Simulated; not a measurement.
Gas-phase electronic energies from the program, PBE0-D4/def2-TZVP geometries. CCSD(T)/CBS is the MP2 limit (def2-TZVPP, def2-QZVPP) plus CCSD(T) − MP2 in def2-TZVPP, frozen cores. This one scheme is used for every species. Functionals use def2-TZVPP. For Ge outer-core shells are correlated without core-valence functions, which leaves a few kJ/mol of doubt a bond. Scalar relativity is left out up to krypton. One conformer a species, not always the lowest.

Reaction (ligand exchange at a Ge–C bond): `[CH3][GeH2][C]#N` + `BO` → `B[O][GeH2][CH3]` + `C#N`

`[CH3][GeH2][C]#N`:

Cartesian coordinates in Å:
```
C -0.072 0.990 0.860
Ge -0.191 -0.767 0.043
C 0.473 -0.616 -1.765
N 0.873 -0.498 -2.838
H 0.963 1.329 0.865
H -0.437 0.945 1.886
H -0.677 1.703 0.298
H -1.631 -1.276 -0.080
H 0.699 -1.809 0.730
```

`BO`:

Cartesian coordinates in Å:
```
B 0.216 0.003 0.361
O -0.383 0.534 -0.723
H 0.735 0.769 1.120
H 0.217 -1.185 0.540
H -0.785 -0.121 -1.299
```

`B[O][GeH2][CH3]`:

Cartesian coordinates in Å:
```
B -0.415 1.136 -1.646
O 0.708 0.495 -1.301
Ge 1.019 -0.495 0.176
C -0.556 -0.564 1.307
H -1.397 1.106 -0.944
H -0.419 1.747 -2.681
H 1.421 -1.876 -0.364
H 2.209 0.196 0.860
H -0.334 -1.170 2.188
H -1.394 -1.013 0.774
H -0.841 0.437 1.632
```

`C#N`:

Cartesian coordinates in Å:
```
C 0.002 -0.022 0.012
N -0.100 0.973 -0.546
H 0.097 -0.951 0.533
```

(1) Is it downhill or uphill in electronic energy at CCSD(T)/CBS, and by how much? (Estimate.)

(2) What do these levels give: PBE-D4, r2SCAN-D4, PBE0-D4, ωB97X-V, ωB97M-V, r2SCAN, HF/def2-TZVPP, SCS-MP2/def2-TZVPP, CCSD/def2-TZVPP, CCSD(T)/def2-TZVPP, MP2/def2-QZVPP, SCS-MP2/def2-QZVPP? (Estimate.)

Largest T1 diagnostic among the species: 0.014.

## Answers

(1) Computed: Nearly level: ΔE = +0.01 eV.

(2) The program gave: PBE-D4 0.06, r2SCAN-D4 0.02, PBE0-D4 0.07, ωB97X-V 0.01, ωB97M-V 0.03, r2SCAN 0.02, HF/def2-TZVPP 0.00, SCS-MP2/def2-TZVPP 0.01, CCSD/def2-TZVPP 0.02, CCSD(T)/def2-TZVPP 0.02, MP2/def2-QZVPP 0.02, SCS-MP2/def2-QZVPP 0.00 eV.

The D4 term adds −0.04 eV with B3LYP and −0.02 eV with PBE0; it sums over pairs of atoms, weighted by their polarisabilities, and B3LYP, whose exchange is more repulsive, gets the larger term.

B3LYP here is the variant with VWN-RPA as its local correlation; programs differ in this.

Wall times of runs on species here (3 to 11 atoms): PBE-D4/def2-TZVPP single point (4 runs), 0.35 to 3.8 s each on 2 to 4 threads; B97M-V/def2-TZVPP single point (3 runs), 0.85 to 8 s each on 2 threads; wB97X-V/def2-TZVPP single point (4 runs), 0.85 to 13 s each on 2 to 4 threads; PBE0-D4/def2-TZVP vibrational analysis (3 runs), 3.6 s to 4.5 min each on 2 threads; CCSD(T)/def2-QZVPP single point (2 runs), 3.6 to 37 s each on 2 threads; CCSD(T)/def2-TZVPP single point (4 runs), 0.6 s to 2.9 min each on 2 to 4 threads. The processor was Arm Neoverse V1 (where recorded). Some hosts were shared, and the program was a development build.
